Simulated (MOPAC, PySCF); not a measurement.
[Y(CH3)2(Br)], neutral singlet in the gas phase. 

Cartesian coordinates (Å):
```xyz
10

Y     -0.3303    -0.2501     0.6201
C      1.2921     1.2843     1.2450
H      1.8165     1.6438     0.3287
H      2.0793     0.8329     1.8939
H      0.9104     2.1924     1.7641
C      0.8555    -1.9577    -0.4071
H      1.5549    -1.5044    -1.1486
H      0.2351    -2.6942    -0.9653
H      1.4944    -2.5312     0.3055
Br    -2.1391     0.8048    -0.9603
```
Charge 0, multiplicity 1.

All levels are single points at this geometry (PBE-D3(BJ)/def2-SVP); Pople sets use spherical d functions. Orbital energies aren't observables, and empty levels follow the basis.

TPSSh-D3(BJ)/def2-TZVP in PySCF gives HOMO (eV) = -6.15.

Question: Estimate the HOMO (eV) from each of these levels: B3LYP-D3(BJ)/def2-TZVP in PySCF; PBE-D3(BJ)/def2-TZVP in PySCF; B3LYP/6-31G* (LANL2DZ on Y) in PySCF; BP86/6-31G* (LANL2DZ on Y) in PySCF; PBE/6-31G* (LANL2DZ on Y) in PySCF; SVWN5/6-31G* (LANL2DZ on Y) in PySCF; HF/6-31G* (LANL2DZ on Y) in PySCF; PM7 in MOPAC.

Answer: 
| level | HOMO (eV) |
|---|---|
| B3LYP-D3(BJ)/def2-TZVP in PySCF | -6.62 |
| PBE-D3(BJ)/def2-TZVP in PySCF | -5.60 |
| B3LYP/6-31G* (LANL2DZ on Y) in PySCF | -6.52 |
| BP86/6-31G* (LANL2DZ on Y) in PySCF | -5.58 |
| PBE/6-31G* (LANL2DZ on Y) in PySCF | -5.49 |
| SVWN5/6-31G* (LANL2DZ on Y) in PySCF | -5.57 |
| HF/6-31G* (LANL2DZ on Y) in PySCF | -9.81 |
| PM7 in MOPAC | -9.91 |
